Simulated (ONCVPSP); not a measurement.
## Building the ONCV potential for Fr (PBE, fully relativistic).

* Element: Fr (Z = 87)
* Generator: ONCVPSP 4.0.1
* Type: optimised norm-conserving Vanderbilt (ONCV)
* Functional: PBE
* Relativity: fully relativistic
* Frozen core: [Xe] 4f14 5d10
* Valence charge: 9
* Reference configuration: 6s2 6p6 7p1
* Partial waves: 6s: rc 2.50 bohr, ncon 4, nbas 7, qcut 4 1/bohr, 2 projectors, debl 0.7 Ha; 6p+7p: rc 3.40 bohr, ncon 4, nbas 8, qcut 5 1/bohr, 2 projectors; d scattering state at 0.14 Ha: rc 2.65 bohr, ncon 4, nbas 8, qcut 4.1 1/bohr, 2 projectors, debl 2.7 Ha
* Local potential: polynomial inside 1.65 bohr (lpopt 1, dvloc0 3 Ha)
* Core correction: none

Open shells are filled in proportion to 2j + 1.

In the s channel the program set the typed energies aside and used -1.091, 0.250 Ha. In the d channel the program set the typed energies aside and used 0.050, 2.750 Ha (j = l + 1/2; the other j can differ).

What the tests gave:

```
Cutoffs needed           : 6.7 Ha and 10 Ha (the cutoffs (Ha) at which the residual kinetic energy of the hardest occupied pseudo-wave falls to 1 and 0.1 mHa per electron)
Ghost test               : no bound ghost flagged; GHOST(+) flagged for s at 80.5 eV
Largest excitation error : -23 meV (all-electron minus pseudo) for 6s2 6p5 7s1 7p0, out of 4 test configurations
```

Generation and tests took about 13 s on one core of a shared server CPU.
